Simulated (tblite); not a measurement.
A structure optimised at GFN2-xTB (Å):
```
C 
C   1  1.5070
O   2  1.2103  1  123.05
C   2  1.4718  1  115.81  3  -179.99
C   4  1.3680  2  123.56  1   179.90
P   5  1.7559  4  118.56  2   179.96
C   6  1.7121  5   92.29  4     0.04
S   7  1.7063  6  119.04  5    -0.03
H   1  1.0882  2  109.97  3  -120.46
H   1  1.0865  2  109.59  3    -0.03
H   1  1.0883  2  109.95  3   120.52
H   5  1.0793  4  119.40  2     0.09
H   7  1.0763  6  124.68  5   179.94
```
Z-matrix in Å and degrees, rows numbered from 1.

Neutral, closed shell.

**Question.** Which heavy atoms are bonded, and with what formal order?

**Answer.** C1–C2 (single); C2–O3 (double); C2–C4 (single); C4–C5 (aromatic); C5–P6 (aromatic); P6–C7 (aromatic); C7–S8 (aromatic); C4–S8 (aromatic). Hydrogens: H9, H10, H11 on C1; H12 on C5; H13 on C7. The orders are those of one drawing; other resonance forms can be drawn.

**Question.** Which species is it?

**Answer.** `CC(=O)c1cpcs1`, C5H5OPS. Among its features: ketone and aromatic ring with sulfur.

**Question.** What is the point group of this geometry?

**Answer.** Cs (tolerance 0.08 Å).

**Question.** Which rings does it hold (smallest set)?

**Answer.** C4–C5–P6–C7–S8 (5 members, 0.00 Å rms from planarity).

**Question.** Classify the heavy atoms.

**Answer.** C1: methyl carbon next to a carbonyl; C2: ketone carbonyl carbon; O3: ketone oxygen; C4: substituted aromatic carbon; C5: aromatic CH carbon; P6: phosphorus bonded to 2 C; C7: aromatic CH next to a ring sulfur; S8: thiophene-type sulfur.

**Question.** What is the arrangement about C5?

**Answer.** It has 3 neighbours (C4, P6, H12) and is planar (angles 122.0°, 119.4° and 118.6°, sum 360.0°, 0.00 Å off the plane of its three neighbours).

**Question.** What is the arrangement about C2?

**Answer.** It has 3 neighbours (C1, O3, C4) and is planar (angles 123.0°, 121.1° and 115.8°, sum 360.0°, 0.00 Å off the plane of its three neighbours).

These are computed values.

Run time: the GFN2-xTB geometry optimisation behind this (13 atoms in its input) took 0.48 s of wall time on one thread of Arm Neoverse V2, with a peak memory of 0.18 GiB. The host was shared with other jobs, which can slow a run.
